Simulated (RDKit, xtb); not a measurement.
Species: C$_{4}$H$_{5}$N, net charge 0, singlet state. SMILES: C=CCC#N

Atoms: C1, C2, C3, C4, N5, H6, H7, H8, H9, H10. Bonds: C1-C2, C1-H6, C1-H7, C2-C3, C2-H8, C3-C4, C3-H9, C3-H10, C4-N5.

Optimised bond lengths (Å) and angles (degrees) at several levels: MMFF94 with RDKit; UFF with RDKit; GFN2-xTB with xtb.

| coordinate | MMFF94 | UFF | GFN2-xTB |
|---|---|---|---|
| C1-C2 | … | 1.337 | 1.318 |
| C1-H6 | … | 1.085 | 1.076 |
| C1-H7 | … | 1.086 | 1.078 |
| C2-C3 | … | 1.501 | 1.504 |
| C2-H8 | … | 1.086 | 1.082 |
| C3-C4 | … | 1.467 | 1.443 |
| C3-H9 | … | 1.111 | 1.093 |
| C3-H10 | … | 1.110 | 1.096 |
| C2-C1-H6 | … | 120.0 | 121.7 |
| C2-C1-H7 | … | 120.9 | 122.0 |

Task: What belongs in the gaps?

Result: 
- C1-C2, MMFF94: 1.340
- C1-H6, MMFF94: 1.087
- C1-H7, MMFF94: 1.086
- C2-C3, MMFF94: 1.504
- C2-H8, MMFF94: 1.089
- C3-C4, MMFF94: 1.471
- C3-H9, MMFF94: 1.096
- C3-H10, MMFF94: 1.096
- C2-C1-H6, MMFF94: 120.7
- C2-C1-H7, MMFF94: 122.1
